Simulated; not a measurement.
Reactions of C₃H₅F₃O (`CC(F)OC(F)F`).

Computed with an electronic-structure code on PBE0-D4/def2-TZVP structures; ΔE is electronic, products minus reactants. CBS: MP2 limit from def2 TZ/QZ plus the TZ coupled-cluster correction, frozen cores. This one scheme is used for every species. Each species was taken in one conformer, which may not be the lowest. Close contacts that the SMILES don't draw, and that count in the energies: O···B 1.75 Å in `BC(=O)C(C)F`.

Task: Order these by ΔE at CCSD(T)/CBS, lowest first. (Best estimate.)
A. `CC(F)OC(F)F` + `BC=O` → `BC(=O)C(C)F` + `OC(F)F`
B. `CC(F)OC(F)F` + `CO[SiH2]OC` → `CCO[SiH2]OC` + `FCOC(F)F`
C. `CC(F)OC(F)F` → `COC(F)F` + `[CH]F`
D. `CC(F)OC(F)F` + H–F → `FC(F)OC(F)F` + CH₄

Result: A (-9.1 kcal/mol), B (+3.6 kcal/mol), D (+7.2 kcal/mol), C (+101.4 kcal/mol).

Largest T1 diagnostic: 0.021, for `BC=O`.

Wall times of runs on species here: PBE0-D4/def2-TZVP vibrational analysis (12 runs), 1.2 s to 3.9 min each. They ran on 2 to 4 threads of various AMD EPYC, Arm Neoverse and Intel Xeon processors (where recorded), plus one NVIDIA H100 GPU for 2 of the runs. Some shared hosts and GPUs; development build.
